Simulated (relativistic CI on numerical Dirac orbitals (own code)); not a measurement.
Radial Dirac CI calculation of No³³⁺.

Command:

```sh
python run_levels.py task.json out
```

Input:

```
atom No  Z=102  charge=33  electrons=69
nucleus A=259  rms_radius_fm=5.3090
hamiltonian dirac-coulomb  breit=off  qed=on  c_scale=1
orbitals kli  potential=per-configuration
slater_scale 1
correlation none
mixing on
grid step=0.0125 r_max=5.9
scf mixing=0.4 start=green max_iterations=30 tolerance=2e-08 node_fill=0.05
configurations
  [Xe] 4f14 5d
  [Xe] 4f14 5f
  [Kr] 4d10 4f14 5s2 5p5 5d2
end
```

Output:

```
SCF 1: [Xe] 4f14 5d
 iter      energy (Ha)   residual   last orbital (Ha)
    1    -35700.701589   9.27e+00    -68.07528
    2    -36131.291979   4.68e+00    -51.47137
    3    -36262.400755   5.31e-01    -38.24333
    4    -36264.772525   3.87e-01    -38.61848
    5    -36265.598374   2.47e-02    -37.61696
    6    -36265.599473   5.02e-03    -37.57716
    7    -36265.600556   8.20e-04    -37.57386
    8    -36265.600564   7.48e-04    -37.57398
    9    -36265.600651   2.50e-05    -37.57527
   10    -36265.600649   9.22e-06    -37.57524
   11    -36265.600648   1.63e-08    -37.57522
SCF 2: [Xe] 4f14 5f
 iter      energy (Ha)   residual   last orbital (Ha)
    1    -35691.917127   9.29e+00    -61.19315
    2    -36124.276458   4.69e+00    -44.30738
    3    -36255.575289   5.36e-01    -31.60077
    4    -36257.998171   3.82e-01    -31.99575
    5    -36258.795138   2.30e-02    -31.06957
    6    -36258.796048   4.31e-03    -31.03287
    7    -36258.797001   7.20e-04    -31.02868
    8    -36258.797074   5.51e-05    -31.02997
    9    -36258.797073   2.52e-05    -31.02992
   10    -36258.797071   3.52e-08    -31.02988
   11    -36258.797071   2.15e-08    -31.02988
   12    -36258.797071   1.56e-10    -31.02988
SCF 3: [Kr] 4d10 4f14 5s2 5p5 5d2
 iter      energy (Ha)   residual   last orbital (Ha)
    1    -35692.706808   9.27e+00    -68.07528
    2    -36124.057328   4.68e+00    -51.45111
    3    -36255.255311   5.29e-01    -38.22673
    4    -36257.607315   3.81e-01    -38.60875
    5    -36258.406266   2.40e-02    -37.61346
    6    -36258.407362   4.80e-03    -37.57533
    7    -36258.408386   7.95e-04    -37.57166
    8    -36258.408471   1.71e-05    -37.57301
    9    -36258.408473   2.34e-05    -37.57302
   10    -36258.408471   7.50e-08    -37.57298
   11    -36258.408471   6.31e-08    -37.57298
   12    -36258.408471   1.06e-10    -37.57298
orbital energies (Ha): 4d5/2 -74.6370  4f5/2 -59.8067  4f7/2 -59.0051  5s -51.4929  5p1/2 -48.2989  5p3/2 -43.3475  5d3/2 -38.4452  5d5/2 -37.5752
configuration averages (Ha): Dirac-Coulomb, Breit, QED
  5p6 5d                      -36265.600648    0.000000   39.784386
  5p6 5f                      -36258.797071    0.000000   39.783838
  5p5 5d2                     -36258.408471    0.000000   39.774859
levels: no., configuration, term, J, E (cm-1), weight
   1 5p6 5d                 2D   3/2              0.0  1.00
   2 5p6 5d                 2D   5/2         188228.1  1.00
   3 5p5 5d2                4D*  3/2        1043125.4  0.40
   4 5p5 5d2                4D*  1/2        1048819.1  0.83
   5 5p5 5d2                4F*  5/2        1066084.6  0.35
   6 5p5 5d2                2G*  7/2        1076497.0  0.34
   7 5p5 5d2                2P*  3/2        1121699.3  0.31
   8 5p5 5d2                4D*  5/2        1214031.7  0.47
   9 5p5 5d2                4G*  9/2        1235572.9  0.70
  10 5p5 5d2                4F*  7/2        1238081.1  0.40
  11 5p5 5d2                4D*  3/2        1249325.9  0.44
  12 5p5 5d2                4P*  5/2        1252305.2  0.38
  13 5p5 5d2                2H*  11/2       1262478.5  0.68
  14 5p5 5d2                2G*  7/2        1265390.7  0.45
lowest total energy -36226.330841 Ha
end: converged
```

Against the reference input this run has: nuclear radius 5.309 fm, Breit term off, iteration limit 30. The reference run ends at -36164.714139 Ha with Breit and QED terms. With a changed speed of light or nuclear radius the levels are not those of the real ion, and the QED model is not rescaled.
